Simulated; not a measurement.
One change: `O[SiH2]OCF` becomes `BOCF`.

PBE0-D4/def2-TZVP geometries, multiplicity 1. Each molecule was computed in one conformer, which needn't be the lowest.

```json
{"property": "HOMO–LUMO gap (B3LYP/def2-TZVPP) / eV", "`O[SiH2]OCF`": "8.66"}
{"property": "HOMO–LUMO gap (PBE0/def2-TZVPP) / eV", "`O[SiH2]OCF`": "9.20"}
{"property": "HOMO–LUMO gap (PBE/def2-TZVPP) / eV", "`O[SiH2]OCF`": "6.69"}
{"property": "size of the dipole moment (ωB97M-V/def2-TZVPP) / D", "`O[SiH2]OCF`": "2.48"}
{"property": "size of the dipole moment (B3LYP/def2-TZVPP) / D", "`O[SiH2]OCF`": "2.47"}
{"property": "LUMO energy (ωB97M-V/def2-TZVPP) / eV", "`O[SiH2]OCF`": "1.86"}
```

Problem. What does the change do to each property? (An estimate is asked.)

Solution. The program gave:
```json
{"property": "HOMO–LUMO gap (B3LYP/def2-TZVPP) / eV", "`BOCF`": "7.84", "shift": "-0.82"}
{"property": "HOMO–LUMO gap (PBE0/def2-TZVPP) / eV", "`BOCF`": "8.30", "shift": "-0.90"}
{"property": "HOMO–LUMO gap (PBE/def2-TZVPP) / eV", "`BOCF`": "5.74", "shift": "-0.95"}
{"property": "size of the dipole moment (ωB97M-V/def2-TZVPP) / D", "`BOCF`": "1.72", "shift": "-0.76"}
{"property": "size of the dipole moment (B3LYP/def2-TZVPP) / D", "`BOCF`": "1.72", "shift": "-0.75"}
{"property": "LUMO energy (ωB97M-V/def2-TZVPP) / eV", "`BOCF`": "1.10", "shift": "-0.76"}
```

With PBE0 the HOMO falls by 0.20 eV and the LUMO falls by 1.10 eV, so the gap narrows by about 0.90 eV. PBE moves the HOMO by -0.29 eV and ωB97M-V by -0.20 eV. Dipoles are sizes alone; their direction can turn.

B3LYP here is the variant with VWN-RPA as its local correlation; programs differ in this.

Positive LUMOs are unbound, so they and the gaps depend on the basis.

Wall-clock times of runs on species here (8 to 10 atoms): PBE0-D4/def2-TZVPP single point (2 runs), 2.1 to 3.9 s each on 2 to 4 threads; B97M-V/def2-TZVPP single point, 7.5 s on 2 threads; wB97M-V/def2-TZVPP single point (2 runs), 8 to 15 s each on 2 to 4 threads; PBE0-D4/def2-TZVP vibrational analysis, 76 s on 2 threads; PBE0-D4/def2-TZVP relaxation (2 runs), 27 s to 2.8 min each on 2 to 4 threads. They ran on Arm Neoverse N1 or Arm Neoverse V1. The hosts were shared, and the program was a development build.
